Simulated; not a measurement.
Reactions of ClH5O2SSi2, SMILES `O[SiH](O)S[SiH2]Cl`.

Isolated molecules relaxed with PBE0-D4/def2-TZVP; ΔE leaves out vibrations. CCSD(T)/CBS adds triple-zeta CCSD(T) − MP2 to the extrapolated MP2 energy (def2 sets, frozen cores). This one scheme is used for every species. DFT in def2-TZVPP. One conformer a species, not always the lowest.

```tsv
reaction	CCSD(T)/CBS(def2) (kJ/mol)
`O[SiH](O)S[SiH2]Cl` + `BOC` → `BOC[SiH2]Cl` + `O[SiH](O)S`	?
`O[SiH](O)S[SiH2]Cl` + `O[SiH](O)S` → `O[SiH](O)S[SiH](O)O` + `S[SiH2]Cl`	?
`O[SiH](O)S[SiH2]Cl` + CH₃SH → `CS[SiH](O)O` + `S[SiH2]Cl`	7
`O[SiH](O)S[SiH2]Cl` + `N[Si](Cl)(Cl)Cl` → `Cl[SiH2]N[Si](Cl)(Cl)Cl` + `O[SiH](O)S`	3
`O[SiH](O)S[SiH2]Cl` + `F[Si](F)(S)Cl` → `F[Si](F)(Cl)S[SiH2]Cl` + `O[SiH](O)S`	7
`O[SiH](O)S[SiH2]Cl` + `CNC` → `CN(C)[SiH](O)O` + `S[SiH2]Cl`	2
`O[SiH](O)S[SiH2]Cl` + `N[SiH](O)O` → `O[SiH](O)N[SiH2]Cl` + `O[SiH](O)S`	-3
`O[SiH](O)S[SiH2]Cl` + `N[SiH](F)F` → `O[SiH](O)N[SiH](F)F` + `S[SiH2]Cl`	-6
`O[SiH](O)S[SiH2]Cl` + `O[SiH2]S` → `O[SiH2]S[SiH](O)O` + `S[SiH2]Cl`	?
`O[SiH](O)S[SiH2]Cl` + `N[Si](F)(F)Cl` → `F[Si](F)(Cl)N[SiH2]Cl` + `O[SiH](O)S`	4
```

Question: Fill in the missing values. (Estimate.)

Answer: The calculation gave: `O[SiH](O)S[SiH2]Cl` + `BOC` → `BOC[SiH2]Cl` + `O[SiH](O)S`: +84.3 kJ/mol; `O[SiH](O)S[SiH2]Cl` + `O[SiH](O)S` → `O[SiH](O)S[SiH](O)O` + `S[SiH2]Cl`: -9.8 kJ/mol; `O[SiH](O)S[SiH2]Cl` + `O[SiH2]S` → `O[SiH2]S[SiH](O)O` + `S[SiH2]Cl`: -3.8 kJ/mol.

Largest T1 diagnostic: 0.014, for `BOC`.

Wall times of runs on species here (6 to 15 atoms): PBE0-D4/def2-TZVPP single point (22 runs), 0.35 to 15 s each on 2 to 4 threads, plus one NVIDIA H100 GPU for 8 of the runs; PBE0-D4/def2-TZVP vibrational analysis (12 runs), 7.5 s to 3.3 min each on 2 to 4 threads, plus one NVIDIA H100 GPU for 2 of the runs. They ran on various AMD EPYC, Arm Neoverse and Intel Xeon processors (where recorded). Some hosts and some GPUs were shared, and the program was a development build.
